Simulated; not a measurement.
Hs+, configuration [Rn] 5f14 6d5 7s1 7p1 (not the ground configuration).

Method: non-relativistic Kohn-Sham, LDA (Slater exchange, Perdew-Wang correlation), spin-polarised, spherical densities, point nucleus; open shells are filled with parallel spins first (spin-orbit coupling, left out, can overturn this in heavy ions); relativity is left out, which matters for an element this heavy; computed with a radial shooting solver on a logarithmic mesh with Libxc functionals.

Energy parts (hartree):
total: -37546.5836
kinetic: 37537.9355
electron-nucleus: -89015.9471
Hartree: 14485.4576
exchange-correlation: -554.0297

Orbitals (lengths in bohr, moments of r in powers of bohr):
| orbital | occ. | eigenvalue (hartree) | <r> | <r^2> |
|---|---|---|---|---|
| 1s up | 1 | -5148.269 | 0.01399 | 0.0002614 |
| 1s down | 1 | -5148.268 | 0.01399 | 0.0002614 |
| 2s up | 1 | -922.9925 | 0.05821 | 0.003966 |
| 2s down | 1 | -922.9857 | 0.05821 | 0.003966 |
| 2p up | 3 | -897.9680 | 0.04898 | 0.002899 |
| 2p down | 3 | -897.9621 | 0.04898 | 0.002899 |
| 3s up | 1 | -245.6777 | 0.1432 | 0.02332 |
| 3s down | 1 | -245.6742 | 0.1432 | 0.02332 |
| 3p up | 3 | -232.9471 | 0.1352 | 0.02110 |
| 3p down | 3 | -232.9438 | 0.1352 | 0.02110 |
| 3d up | 5 | -209.0727 | 0.1164 | 0.01573 |
| 3d down | 5 | -209.0681 | 0.1164 | 0.01573 |
| 4s up | 1 | -67.89084 | 0.2973 | 0.09925 |
| 4s down | 1 | -67.88556 | 0.2973 | 0.09924 |
| 4p up | 3 | -61.67553 | 0.2944 | 0.09799 |
| 4p down | 3 | -61.67004 | 0.2943 | 0.09798 |
| 4d up | 5 | -49.97583 | 0.2858 | 0.09356 |
| 4d down | 5 | -49.96969 | 0.2858 | 0.09355 |
| 4f up | 7 | -33.50074 | 0.2647 | 0.08064 |
| 4f down | 7 | -33.49503 | 0.2647 | 0.08063 |
| 5s up | 1 | -16.15773 | 0.5869 | 0.3844 |
| 5s down | 1 | -16.14663 | 0.5868 | 0.3843 |
| 5p up | 3 | -13.49491 | 0.6027 | 0.4071 |
| 5p down | 3 | -13.48346 | 0.6025 | 0.4068 |
| 5d up | 5 | -8.67961 | 0.6422 | 0.4669 |
| 5d down | 5 | -8.66641 | 0.6417 | 0.4661 |
| 5f up | 7 | -2.64819 | 0.7640 | 0.6815 |
| 5f down | 7 | -2.62494 | 0.7601 | 0.6734 |
| 6s up | 1 | -2.79673 | 1.268 | 1.790 |
| 6s down | 1 | -2.71219 | 1.259 | 1.765 |
| 6p up | 3 | -1.97142 | 1.389 | 2.159 |
| 6p down | 3 | -1.87594 | 1.377 | 2.126 |
| 6d up | 5 | -0.72824 | 1.842 | 3.892 |
| 6d down | 0 | -0.61395 | 1.841 | 3.909 |
| 7s up | 1 | -0.48268 | 3.144 | 11.03 |
| 7s down | 0 | -0.38929 | 3.302 | 12.25 |
| 7p up | 1 | -0.31756 | 3.747 | 15.73 |
| 7p down | 0 | -0.24380 | 4.097 | 18.97 |

The highest occupied level is 7p up at -8.641 eV. The configuration is held as typed, so some empty levels lie below it. Virial ratio -V/T = 2.00023. The spin density at the nucleus is 20.05 e/bohr^3 (1s -0.06, 2s -0.07, 3s -0.15, 4s -0.07, 5s 0.10, 6s -4.23, 7s 24.53). The electron density at the nucleus is 9.131e+05 e/bohr^3. The density falls to 0.001 e/bohr^3 at r = 4.80 bohr.

The run behind this took 0.27 s (wall time) on one thread (processor not recorded).
